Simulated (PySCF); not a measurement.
Work out the structure from these simulated measurements.

Elements present: C, Cl, H and Si. Monoisotopic mass: 121.9775 u.

| Quantity | Value |
| --- | --- |
| UV, strongest line | among the 10 lowest singlet transitions: S2 at 6.27 eV (198 nm, f = 0.303) [TDDFT CAM-B3LYP/def2-SVPD] |
| Rotational structure | rotational constants A, B, C: 3.279, 1.581, 1.181 GHz [PBE0-D3(BJ)/def2-SVP] |
| 1H NMR | chemical shifts (computed TMS as zero) by class: 7.51 (1 H), 7.32 (1 H), 5.19 (2 H), 4.22 (3 H) ppm [GIAO B97-2/pcSseg-2] |
| 13C NMR | chemical shifts (computed TMS as zero) by class: 161.5 (1 C), 155.2 (1 C) ppm [GIAO B97-2/pcSseg-2] |
| Polarisability | 91.4 au [CAM-B3LYP/def2-SVPD] |
| Valence photoelectron | vertical ionisation energy: 10.22 eV [ΔSCF CAM-B3LYP/def2-SVPD] |
| XPS | Si2p3/2 106.8, Si2p3/2 107.7, Cl2p3/2 205.8, C1s 290.4, C1s 290.5, Si1s 1846.6, Si1s 1847.5, Cl1s 2828.4 eV [ΔSCF SCAN, pcX-2 on the ionised atom, pcseg-1 elsewhere, spin-free X2C, 2p3/2 from a spin–orbit splitting computed afterwards within the 2p shell] |

Electronic properties: PySCF, gas phase, density fitting. Levels stand in brackets. Geometry: PBE0-D3(BJ)/def2-SVP, one conformer, isolated molecule. NMR classes are plain means over equivalent atoms (diastereotopic ones count apart unless rotation or inversion swaps them), as if these changed places fast.

**Question.** Which formula fits the mass and the elements?

**Answer.** C2H7ClSi2 (calculated 121.9775). No other formula that holds each of these elements comes within 0.0003 u with a fitting electron parity and a possible valence count.

**Question.** What is the compound? Reason from the data.

**Answer.** Numbering: `[SiH3:1]/[CH:2]=[CH:3]\[SiH2:4][Cl:5]`. Its formula, C2H7ClSi2, gives 1 degree of unsaturation: 0 rings and 1 π bond in the structure found. 2 carbons fall into 2 classes; from least to most shielded: alkene CH carbon [C2] (161.5 ppm), alkene CH carbon [C3] (155.2 ppm). Hydrogen classes from least to most shielded: 1 H on an alkene CH carbon, C2 (7.51 ppm), 1 H on an alkene CH carbon, C3 (7.32 ppm), 2 H on a chlorine-bound silicon, Si4 (5.19 ppm), 3 H on an SiH3 silicon, Si1 (4.22 ppm). The core levels belong to: Si2p3/2 106.8 eV, SiH3 silicon [Si1]; Si2p3/2 107.7 eV, chlorine-bound silicon [Si4]; Cl2p3/2 205.8 eV, silicon-bound chlorine [Cl5]; C1s 290.4 eV, alkene CH carbon [C3]; C1s 290.5 eV, alkene CH carbon [C2]; Si1s 1846.6 eV, SiH3 silicon [Si1]; Si1s 1847.5 eV, chlorine-bound silicon [Si4]; Cl1s 2828.4 eV, silicon-bound chlorine [Cl5]. The first electron is taken from the HOMO, whose largest Löwdin shares are 0.34 on an alkene CH carbon, 0.33 on an alkene CH carbon, 0.07 on the SiH3 silicon and 0.06 on the silicon-bound chlorine. The optimised geometry has point group C1 and is an asymmetric top. Structure: `[SiH3]/C=C\[SiH2]Cl`. Computed isomers that give other values at the same levels: `C=C[SiH2][SiH2]Cl` (13C chemical shifts (computed TMS as zero) by class: 147.0 (1 C), 136.0 (1 C) ppm); `Cl[SiH]1C[SiH2]C1` (13C chemical shifts (computed TMS as zero) by class: 4.2 (2 C) ppm); `[SiH3]/C=C/[SiH2]Cl` (static isotropic polarisability: 94.3 au). The assignments are read from this structure; whether some other isomer fits the data as well wasn't checked.

Conformer computed: `[SiH3:1]/[CH:2]=[CH:3]\[SiH2:4][Cl:5]`: C2–C3–Si4–Cl5 -52°.

Time and hardware: 7 timed runs behind this (inputs of 12 atoms) took 36 s to 4.4 min of wall time each (median 83 s), on one thread of Arm Neoverse N1 or Arm Neoverse V2. Among them: B97-2/pcSseg-2 NMR shielding (3 runs), 36 to 83 s each; PBE0-D3(BJ)/def2-SVP geometry optimisation, 65 s; TDDFT CAM-B3LYP/def2-SVPD (2 runs), 4.2 to 4.4 min each. This isn't a like-for-like benchmark. The hosts were shared, so the times are rough.
